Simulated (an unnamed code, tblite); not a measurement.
Removing and adding an electron: BMe2(trop) (C₉H₁₁BO₂). Total charge 0; singlet. Geometry: PBE-D4/def2-SVP. The unnamed code, gas phase; energy differences of separate SCF runs; the oxidised species was run as a doublet alone; the reduced species was run as a doublet alone.

Cartesian coordinates in Å:
```
B 0.4043 1.8494 0.0733
C 1.5504 2.4829 -0.8572
H 2.0426 1.7292 -1.5082
H 2.3398 2.9596 -0.2393
H 1.1307 3.2721 -1.5155
C -0.3891 2.8299 1.0681
H -1.1610 2.3025 1.6681
H -0.8982 3.6373 0.5013
H 0.3101 3.3204 1.7771
O 0.9846 0.6350 0.8769
C 0.4211 -0.4734 0.5095
C 0.7715 -1.7144 1.0861
C 0.2533 -2.9798 0.7926
C -0.7346 -3.3600 -0.1331
C -1.4588 -2.5341 -1.0111
C -1.3976 -1.1496 -1.1997
C -0.5715 -0.2149 -0.5369
O -0.6156 1.0517 -0.8103
H 1.5523 -1.6454 1.8591
H 0.6893 -3.8048 1.3802
H -0.9695 -4.4347 -0.1758
H -2.1888 -3.0555 -1.6524
H -2.0654 -0.7035 -1.9527
```

The xTB rows come from tblite.

```json
{"level": "GFN1-xTB", "−HOMO (eV)": "11.00", "vertical IE (eV)": "13.40", "−LUMO (eV)": "9.21", "vertical EA (eV)": "6.52", "HOMO–LUMO gap (eV)": "1.79", "IE − EA (eV)": "6.88", "remarks": "–"}
{"level": "GFN2-xTB", "−HOMO (eV)": "9.93", "vertical IE (eV)": "12.33", "−LUMO (eV)": "8.23", "vertical EA (eV)": "5.53", "HOMO–LUMO gap (eV)": "1.70", "IE − EA (eV)": "6.80", "remarks": "–"}
{"level": "PBE0-D4/def2-TZVP", "−HOMO (eV)": "6.43", "vertical IE (eV)": "7.96", "−LUMO (eV)": "2.50", "vertical EA (eV)": "0.93", "HOMO–LUMO gap (eV)": "3.93", "IE − EA (eV)": "7.03", "remarks": "HOMO above zero (-1 doublet)"}
```

Q: Estimate the rows for PBE-D4/def2-TZVP, revPBE-D4/def2-TZVP.

A: 
| level | −HOMO (eV) | vertical IE (eV) | −LUMO (eV) | vertical EA (eV) | HOMO–LUMO gap (eV) | IE − EA (eV) | remarks |
| --- | --- | --- | --- | --- | --- | --- | --- |
| PBE-D4/def2-TZVP | 5.46 | 7.77 | 3.20 | 0.82 | 2.26 | 6.94 | HOMO above zero (-1 doublet) |
| revPBE-D4/def2-TZVP | 5.38 | 7.78 | 3.11 | 0.85 | 2.27 | 6.93 | HOMO above zero (-1 doublet) |

   A HOMO above zero means that the electron is unbound at that level or that self-interaction error raises the level; the energy of removing that electron tells which. Raw xTB energy differences between charge states are shifted by several eV; the methods need an empirical correction for them. Sets without diffuse functions give affinities that are too small.

Wall-clock times with 23 atoms in the input: PBE-D4/def2-TZVP single point in the unnamed code (3 runs), 16 to 60 s each on 4 threads; revPBE-D4/def2-TZVP single point in the unnamed code (3 runs), 15 to 60 s each on 4 threads; PBE0-D4/def2-TZVP single point in the unnamed code (3 runs), 29 s to 4.5 min each on 4 threads. They ran on Arm Neoverse V1. Each time covers all that its run computed. The hosts were shared with other jobs. The unnamed code was a development build.
